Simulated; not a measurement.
Reactions of C4H9GeN (`[CH3][Ge]([CH3])([CH3])[C]#N`).

Isolated molecules relaxed with PBE0-D4/def2-TZVP; ΔE leaves out vibrations. CCSD(T)/CBS adds triple-zeta CCSD(T) − MP2 to the extrapolated MP2 energy (def2 sets, frozen cores). DFT in def2-TZVPP. For Ge, Ti outer-core shells are correlated without core-valence functions, which leaves a few kJ/mol of doubt a bond. Scalar relativity is left out up to krypton. Each species was taken in one conformer, which may not be the lowest.

```tsv
reaction	r2SCAN-D4 (eV)	ωB97X-V (eV)	PBE0-D4 (eV)
`[CH3][Ge]([CH3])([CH3])[C]#N` + `[SH][Al]([Cl])[Cl]` → `C[S][Al]([Cl])[Cl]` + `[CH3][GeH]([CH3])[C]#N`	0.57	0.56	0.55
`[CH3][Ge]([CH3])([CH3])[C]#N` + `C=COCO` → `C=COCOC` + `[CH3][GeH]([CH3])[C]#N`	0.77	0.73	0.79
`[CH3][Ge]([CH3])([CH3])[C]#N` + `C1=CCCC1` → `N#CC1C=CCC1` + `[CH3][GeH]([CH3])[CH3]`	0.48	0.50	0.46
`[CH3][Ge]([CH3])([CH3])[C]#N` + `[OH][Ti]([F])([SH])[Cl]` → `C[O][Ti]([F])([SH])[Cl]` + `[CH3][GeH]([CH3])[C]#N`	0.71	0.70	0.71
```

(1) Give the CCSD(T)/CBS values in the same order. (Estimate.)

Largest T1 diagnostic: 0.025, for `[OH][Ti]([F])([SH])[Cl]`, so its coupled-cluster energy is less sure.

Answers

(1) The calculation gave: 0.59, 0.81, 0.53, 0.74 eV.

Wall times of runs on species here: PBE0-D4/def2-TZVP vibrational analysis (7 runs), 32 s to 6 min each. They ran on 2 to 4 threads of various AMD EPYC, Arm Neoverse and Intel Xeon processors (where recorded), plus one NVIDIA H100 GPU for 2 of the runs. Some shared hosts and GPUs; development build.
